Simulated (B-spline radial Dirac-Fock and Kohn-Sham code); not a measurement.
**Elastic scattering of 200 eV electrons by the free astatine atom**

These are calculated numbers from an atomic code on a B-spline grid; the model is relativistic (Dirac) partial waves in the static field of the Dirac-Fock atom with Furness-McCarthy exchange, without polarisation or absorption potentials. Below a few hundred eV the neglected polarisation potential matters, most of all at small angles.

```
θ (°)  dσ/dΩ (Å²/sr)  Sherman function
    0           24.9             0.000
    1           24.7             0.000
    2           24.2             0.000
    3           23.4             0.000
    5           21.0             0.001
    7           18.1             0.001
   10           13.6             0.003
   15           8.00             0.012
   20           4.87             0.027
   25           2.98             0.045
   30           1.63             0.068
   40          0.268             0.045
   50          0.306            -0.196
   60          0.505            -0.125
   70          0.351            -0.072
   80          0.123             0.066
   90         0.0395             0.415
  100         0.0289             0.216
  110         0.0223            -0.320
  120         0.0513            -0.276
  130         0.0963            -0.141
  140         0.0775            -0.110
  150         0.0127            -0.215
  160         0.0181             0.056
  170          0.117             0.014
  180          0.180             0.000
```

Question: What integrated cross sections go with this distribution?

Answer: The total elastic cross section is 7.49 Å², the first transport cross section 1.48 Å² and the second, weighted with (3/2) sin²θ, 2.63 Å². The mean deflection is ⟨1 − cos θ⟩ = 0.198, and 4.0 % of the collisions scatter beyond 90°.

On this grid of angles the cross section has minima near 40°, 110°, 150°, from interference among the few low partial waves with large phase shifts.

Phase shifts modulo π (rad) for κ = −1 to −5: 0.954, -1.454, -0.944, -0.939, -1.245.
